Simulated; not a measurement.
Reactions of `[SiH3][CH](Cl)[AlH][SH]`.

Program: an electronic-structure code. Geometries: PBE0-D4/def2-TZVP. ΔE: electronic, gas phase. CCSD(T)/CBS is the MP2 limit (def2-TZVPP, def2-QZVPP) plus CCSD(T) − MP2 in def2-TZVPP, frozen cores. This one scheme is used for every species. DFT in def2-TZVPP. For Br, Se outer-core shells are correlated without core-valence functions, which leaves a few kJ/mol of doubt a bond. Scalar relativity is left out up to krypton. One conformer a species, not always the lowest. Close contacts that the SMILES don't draw, and that count in the energies: Al···Cl 2.52 Å in `[SiH3][CH](Cl)[AlH][SH]`.

| reaction | CCSD(T)/CBS(def2) (kJ/mol) |
| --- | --- |
| `[SiH3][CH](Cl)[AlH][SH]` + H₂O → `OC([SiH3])Cl` + `[AlH2][SH]` | 105 |
| `[SiH3][CH](Cl)[AlH][SH]` + `[NH2][AlH][Br]` → `[SH][AlH][Br]` + `[NH2][AlH][CH]([SiH3])Cl` | 10 |
| `[SiH3][CH](Cl)[AlH][SH]` + `CBN(C)C` → `C[N](C)[AlH][SH]` + `CBC([SiH3])Cl` | ? |
| `[SiH3][CH](Cl)[AlH][SH]` + `B[Se]CF` → `B[Se][CH2][AlH][SH]` + `FC([SiH3])Cl` | -2 |
| `[SiH3][CH](Cl)[AlH][SH]` + H–F → `FC([SiH3])Cl` + `[AlH2][SH]` | ? |
| `[SiH3][CH](Cl)[AlH][SH]` + `CBNC[SiH3]` → `[SiH3]C[NH][AlH][SH]` + `CBC([SiH3])Cl` | 53 |

Question: Fill in the missing values. (Estimate.)

Answer: the program gave: `[SiH3][CH](Cl)[AlH][SH]` + `CBN(C)C` → `C[N](C)[AlH][SH]` + `CBC([SiH3])Cl`: +57.8 kJ/mol; `[SiH3][CH](Cl)[AlH][SH]` + H–F → `FC([SiH3])Cl` + `[AlH2][SH]`: +119.3 kJ/mol.

Largest T1 diagnostic: 0.014, for `B[Se][CH2][AlH][SH]`.

Wall times of runs on species here (2 to 15 atoms): CCSD(T)/def2-QZVPP single point (3 runs), 0.75 to 59 s each on 2 threads; PBE0-D4/def2-TZVP vibrational analysis (10 runs), 0.8 s to 4 min each on 2 to 4 threads, plus one NVIDIA H100 GPU for one of the runs. They ran on various AMD EPYC, Arm Neoverse and Intel Xeon processors (where recorded). Some hosts and some GPUs were shared with other jobs. The program was a development build.
